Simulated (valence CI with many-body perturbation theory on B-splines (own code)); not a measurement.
Results of a calculation; reference values are marked as such.
## Rg XLI: magnetic and hyperfine properties of the levels

Method: configuration interaction combined with many-body perturbation theory (CI+MBPT): three valence electrons over a frozen Dirac-Fock core [Xe] 4f14, radial functions for each j: 7 s, 7 p, 8 d, 6 f, 4 g, 1 h, with the one-electron correlation potential Σ1, the two-electron term Σ2, the three-electron term Σ3, Breit, model QED; selected CI, second order for the rest, scaled by the run's own slope (own B-spline code, finite nucleus).

No measured spectrum was set against this ion. As an estimate, large intervals hold to a few tenths of a per cent, small ones and those within an open d or f shell to about a per cent. The list stops below the first excitations out of the core. The start configuration was taken from a lighter ion of the sequence.

A/g_I is the dipole constant over the nuclear g factor μ/I (μ in nuclear magnetons, uniformly magnetised nucleus), B/Q the quadrupole constant per barn. Both hold the static response of the core; the bare values leave it out. Large factors of s and p1/2 electrons are usually good to 5 to 10 %; those of open d and f shells near neutrality can be off by tens of per cent, and small factors of p3/2, d and f electrons come from cancelling terms and can be off by a factor of two or in sign, in half-filled shells by more. B is blank for J = 1/2, where it vanishes, and for nearly pure S terms. Energies count from the lowest level.

Levels are named by their leading jj configuration (3d3/2^4 stands for four electrons in 3d with j = 3/2), which in mixed levels can hold well under half, so a name can repeat and another be missing. Letters in brackets count levels of one name in rising energy.

```
                    Level  E (cm⁻¹)      g  A/g_I (MHz)  A/g_I bare  B/Q (MHz/b)  B/Q bare
          (5d3/2^3) J=3/2         0  0.755        38400       37800       -32000    -29800
(5d3/2^2 5d5/2) J=5/2 [a]    287490  1.063        18900       20800       -17800    -16900
    (5d3/2^2 5d5/2) J=3/2    300830  1.161        13500       16400        -3620     -3280
    (5d3/2^2 5d5/2) J=1/2    315320  1.786       -27000      -19400                       
    (5d3/2^2 5d5/2) J=9/2    315350  1.029        22000       24000        30600     27200
    (5d3/2^2 5d5/2) J=7/2    315850  1.036        21300       23200        12500     11000
(5d3/2^2 5d5/2) J=5/2 [b]    376320  1.211        10400       13800        50900     46300
(5d3/2 5d5/2^2) J=7/2 [a]    597890  1.142        13500       15800        -7280     -6940
    (5d3/2 5d5/2^2) J=9/2    612300  1.134        14800       17400         5240      4070
(5d3/2 5d5/2^2) J=3/2 [a]    621770  1.103        17500       20000       -27700    -25300
    (5d3/2 5d5/2^2) J=1/2    629500  1.543       -15000      -10300                       
(5d3/2 5d5/2^2) J=5/2 [a]    630260  1.336        -69.5        3530        31000     28200
   (5d3/2 5d5/2^2) J=11/2    636810  1.087        17700       19900        59400     54400
(5d3/2 5d5/2^2) J=7/2 [b]    656730  1.080        18600       20900        13200     12600
(5d3/2 5d5/2^2) J=5/2 [b]    657010  1.077        19400       21900       -11200    -10300
(5d3/2 5d5/2^2) J=3/2 [b]    708460  0.855        34200       35000        40400     37100
          (5d5/2^3) J=9/2    922540  1.179        10900       13500         2140      2020
          (5d5/2^3) J=3/2    953940  1.172        11200       13700          817       764
          (5d5/2^3) J=5/2    979940  1.180        10900       13600         1890      1790
```

The calculation behind this took 47 s (wall time) on one thread of Intel Xeon at 2.3 GHz. The host was shared with other jobs.
